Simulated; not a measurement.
The neptunium ion Np3+, configuration [Rn] 5f4 (the NIST ground configuration). All-electron calculation, Dirac Kohn-Sham, PBEsol, spin-unpolarised, spherical densities, finite nucleus; open shells fill j = l - 1/2 first; Fermi nuclear charge, rms radius 5.7436 fm. Program: a radial shooting solver on a logarithmic mesh with Libxc functionals. Some entries of the table are withheld. Estimate them.

| orbital | occ. | eigenvalue (eV) | <r> (bohr) |
|---|---|---|---|
| 1s1/2 | 2 | -118720.1 | 0.01345 |
| 2s1/2 | 2 | -22285.06 | 0.05563 |
| 2p1/2 | 2 | (1) | 0.04495 |
| 2p3/2 | 4 | (2) | 0.05531 |
| 3s1/2 | 2 | -5662.983 | 0.1449 |
| 3p1/2 | 2 | -5310.708 | 0.1359 |
| 3p3/2 | 4 | -4378.129 | 0.1546 |
| 3d3/2 | 4 | -3812.708 | (3) |
| 3d5/2 | 6 | -3624.490 | (4) |
| 4s1/2 | 2 | -1469.273 | 0.3147 |
| 4p1/2 | 2 | -1308.977 | (5) |
| 4p3/2 | 4 | -1064.416 | (6) |
| 4d3/2 | 4 | (7) | 0.3457 |
| 4d5/2 | 6 | (8) | 0.3567 |
| 4f5/2 | 6 | -423.9531 | 0.3449 |
| 4f7/2 | 8 | -412.1533 | 0.3502 |
| 5s1/2 | 2 | -346.2542 | 0.6538 |
| 5p1/2 | 2 | (9) | 0.6790 |
| 5p3/2 | 4 | (10) | 0.7584 |
| 5d3/2 | 4 | -131.8650 | 0.8471 |
| 5d5/2 | 6 | -123.1286 | 0.8752 |
| 6s1/2 | 2 | -72.3871 | 1.436 |
| 6p1/2 | 2 | -53.9327 | 1.593 |
| 6p3/2 | 4 | -44.0548 | 1.810 |
| 5f5/2 | 4 | -27.2311 | 1.339 |
| 5f7/2 | 0 | -26.2341 | 1.373 |

Answer. 
(1) 2p1/2 eigenvalue (eV): -21523.24
(2) 2p3/2 eigenvalue (eV): -17486.71
(3) 3d3/2 <r> (bohr): 0.1332
(4) 3d5/2 <r> (bohr): 0.1387
(5) 4p1/2 <r> (bohr): 0.3126
(6) 4p3/2 <r> (bohr): 0.3494
(7) 4d3/2 eigenvalue (eV): -807.1668
(8) 4d5/2 eigenvalue (eV): -762.3117
(9) 5p1/2 eigenvalue (eV): -283.2871
(10) 5p3/2 eigenvalue (eV): -224.5260

The run behind this took 0.26 s of wall time on one thread (processor not recorded).
